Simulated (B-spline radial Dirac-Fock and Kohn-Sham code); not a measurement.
## X-ray scattering factor of Th⁺

System: Th⁺ in the configuration [Rn] 6d3 (an excited configuration).

The run's input, task.json:

```json
{"items": [{
  "Z": 90,
  "q": 1,
  "cfg": [[1, 0, 2], [2, 0, 2], [2, 1, 6], [3, 0, 2], [3, 1, 6], [3, 2, 10], [4, 0, 2], [4, 1, 6], [4, 2, 10], [4, 3, 14], [5, 0, 2], [5, 1, 6], [5, 2, 10], [6, 0, 2], [6, 1, 6], [6, 2, 3]],
  "A": 232,
  "rrms": 5.7848,
  "do": ["scatter"],
  "s": [0.0, 0.05, 0.1, 0.15, 0.2, 0.25, 0.3, 0.35, 0.4, 0.45, 0.5, 0.6, 0.7, 0.8, 0.9, 1.0, 1.1, 1.2, 1.4, 1.6, 1.8, 2.0, 2.5, 3.0, 3.5, 4.0, 5.0, 6.0],
  "pz": [0, 0.1, 0.2, 0.3, 0.4, 0.5, 0.6, 0.8, 1.0, 1.2, 1.4, 1.6, 1.8, 2.0, 2.5, 3.0, 4.0, 5.0, 7.0, 10.0, 15.0, 20.0, 30.0, 40.0, 60.0, 100.0],
  "hv_scatter": [1000, 2000, 8047.8, 17479.3, 30000, 50000, 100000, 200000]
}]}
```

Run with: `python xray_run.py task.json out`

These are calculated numbers from an atomic code on a B-spline grid; the model is relativistic Hartree-Fock (Dirac-Fock) wave functions, averaged over the configuration. f₀ is the Fourier transform of the spherical electron density, S the Waller-Hartree incoherent function, and s = sin θ/λ.

```
s (Å⁻¹)      f₀       S
      0  89.000   0.000
   0.05  87.565   1.632
    0.1  83.967   4.901
   0.15  79.490   8.130
    0.2  74.968  11.187
   0.25  70.734  14.158
    0.3  66.869  16.989
   0.35  63.354  19.584
    0.4  60.133  21.901
   0.45  57.146  23.988
    0.5  54.347  25.930
    0.6  49.230  29.608
    0.7  44.715  33.098
    0.8  40.783  36.353
    0.9  37.378  39.336
      1  34.405  42.022
    1.1  31.768  44.410
    1.2  29.389  46.531
    1.4  25.248  50.196
    1.6  21.847  53.401
    1.8  19.169  56.322
      2  17.145  59.020
    2.5  14.016  64.861
      3  11.982  69.325
    3.5  10.127  72.572
      4   8.444  75.000
      5   6.114  78.491
      6   4.980  80.919
```

f₀ starts at the number of electrons, 89, and has fallen to half at s ≈ 0.71 Å⁻¹. The sum of ⟨r²⟩ over the electrons is 81.88 bohr².
